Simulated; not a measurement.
The numbers below are computed, except where a source is named.
The seaborgium anion Sg- inside a hard spherical wall (all orbitals vanish at R), configuration held at [Rn] 5f14 6d5 7s2 and not refilled when levels cross. Level of theory: scalar-relativistic Kohn-Sham, r2SCAN, spin-polarised, spherical densities, finite nucleus; open shells are filled with parallel spins first (spin-orbit coupling, left out, can overturn this in heavy ions); meta-GGA in the generalised Kohn-Sham scheme; Fermi nuclear charge, rms radius 5.97 fm (estimated from 0.836 A^(1/3) + 0.57 fm) (a radial shooting solver on a logarithmic mesh with Libxc functionals). Eigenvalues in eV for spin up, with the zero of energy where the potential of the charges vanishes at infinity; a dash marks a level that is unbound or too diffuse for the functional's potential to be trusted. A positive occupied level is held by the wall or, in an anion where self-interaction has pushed it up, behind a barrier. The pressure on the wall is -dE/dV.

\begin{tabular}{lrrrrrrrrr}
R (bohr) & E (hartree) & kinetic (hartree) & e(6p) & e(5f) & e(7s) & e(6d) & e(7p, empty) & e(7d, empty) & pressure (GPa) \\ \hline
12 & -40459.5844 & 51261.522 & -34.774 & -22.729 & -1.920 & 1.804 & 3.247 & 5.447 & 0.0126 \\
10 & -40459.5812 & 51261.541 & -34.533 & -22.486 & -1.739 & 2.016 & 3.708 & 7.158 & 0.0725 \\
7 & -40459.5400 & 51261.767 & -33.059 & -20.973 & -0.635 & 3.291 & 5.871 & 13.402 & 1.92 \\
5 & -40459.2700 & 51262.996 & -28.685 & -16.309 & 3.359 & 7.240 & 12.830 & 27.901 & 31.5 \\
2 & -40433.1525 & 51363.858 & 41.654 & 56.573 & 167.86 & 101.74 & 234.59 & 312.08 & 35700 \\
1.5 & -40361.7602 & 51614.849 & 168.91 & 148.97 & 464.54 & 268.77 & 583.65 & 702.06 & 299000 \\
\end{tabular}

Timing: 6 timed runs behind this needed 0.29 to 0.38 s of wall time each (median 0.34 s), on one thread (processor not recorded).
